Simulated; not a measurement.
CH₇AsInN (`N[CH]([AsH2])[InH2]`). The species carries charge 0 and has multiplicity 1. In: def2 effective core potential.

Z-matrix (Å, degrees):
```
C
As 1 2.004
In 1 2.173 2 101.5
N 1 1.454 2 106.0 3 -127.6
H 1 1.091 2 104.2 3 117.4
H 2 1.532 1 95.0 3 56.1
H 2 1.538 1 96.7 3 -35.6
H 3 1.725 1 123.2 2 82.1
H 3 1.734 1 113.6 2 -90.7
H 4 1.012 1 111.6 2 85.5
H 4 1.011 1 111.2 2 -154.7
```

Problem. What are the harmonic wavenumbers in cm⁻¹ at PBE0-D4/def2-TZVP (finite differences of forces, unscaled)? (An estimate is asked.)

Solution. The calculation gave: 83, 96, 164, 185, 202, 240, 351, 454, 503, 569, 593, 737, 771, 849, 983, 1015, 1083, 1137, 1361, 1652, 1775, 1800, 2129, 2161, 3106, 3524, 3611.

Problem. Is this a minimum?

Solution. Yes, all 27 modes are real.

Problem. Give the ideal-gas thermochemistry at 298.15 K and 1 bar (rigid rotor, harmonic oscillator; point group C1, symmetry number 1).

Solution. Zero-point energy 186.2 kJ/mol; H(298) − E = 210.2 kJ/mol; entropy 383.8 J/(mol·K), of which translation 176.3, rotation 121.1, vibration 86.4; G(298) − E = 95.7 kJ/mol. Modes under 100 cm⁻¹ are hindered rotations or soft bends, so the harmonic entropy is rough.

Wall times of runs on this molecule (11 atoms): PBE0-D4/def2-TZVP relaxation, 92 s; PBE0-D4/def2-TZVP vibrational analysis, 3 min. They ran on 4 threads of AMD EPYC 7R13. The hosts were shared, and the program was a development build.
